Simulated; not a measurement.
Reactions of `[SbH2][TeH]`.

Program: an electronic-structure code. Geometries: PBE0-D4/def2-TZVP. ΔE: electronic, gas phase. CCSD(T)/CBS is the MP2 limit (def2-TZVPP, def2-QZVPP) plus CCSD(T) − MP2 in def2-TZVPP, frozen cores. This one scheme is used for every species. DFT in def2-TZVPP. def2 core potentials past Kr. For Ga, Sb, Te outer-core shells are correlated without core-valence functions, which leaves a few kJ/mol of doubt a bond. Scalar relativity is left out up to krypton. Each species was taken in one conformer, which may not be the lowest.

```csv
reaction,CCSD(T)/CBS(def2) (kcal/mol)
`[SbH2][TeH]` + `C=NC` → `C=NC[TeH]` + stibine,?
`[SbH2][TeH]` + `C[CH2][AlH2]` → `[AlH2][CH2]C[TeH]` + stibine,26.4
`[SbH2][TeH]` + H₂ → H₂Te + stibine,?
`[SbH2][TeH]` + `B1N[SiH2]1` → `[TeH]B1N[SiH2]1` + stibine,6.0
`[SbH2][TeH]` + `[OH][GaH2]` → `[GaH2][O][SbH2]` + H₂Te,19.0
`[SbH2][TeH]` + `N[SiH](O)F` → `N[SiH](F)[O][SbH2]` + H₂Te,17.1
`[SbH2][TeH]` + ethane → `CC[TeH]` + stibine,?
`[SbH2][TeH]` + CH₃SH → `C[S][SbH2]` + H₂Te,9.4
`[SbH2][TeH]` + H₂S → `[SH][SbH2]` + H₂Te,9.2
`[SbH2][TeH]` + `NC=O` → `O=C[NH][SbH2]` + H₂Te,19.8
```

Task: Fill in the missing values. (Estimate.)

Result: Computed: `[SbH2][TeH]` + `C=NC` → `C=NC[TeH]` + stibine: +26.8 kcal/mol; `[SbH2][TeH]` + H₂ → H₂Te + stibine: +15.6 kcal/mol; `[SbH2][TeH]` + ethane → `CC[TeH]` + stibine: +28.0 kcal/mol.

Largest T1 diagnostic: 0.017, for `O=C[NH][SbH2]`.

Wall-clock times of runs on species here (2 to 11 atoms): PBE0-D4/def2-TZVPP single point (22 runs), 0.05 to 6 s each; PBE0-D4/def2-TZVP vibrational analysis (21 runs), 0.15 s to 3.2 min each. They ran on 2 to 4 threads of various AMD EPYC, Arm Neoverse and Intel Xeon processors (where recorded). Some hosts were shared with other jobs. The program was a development build.
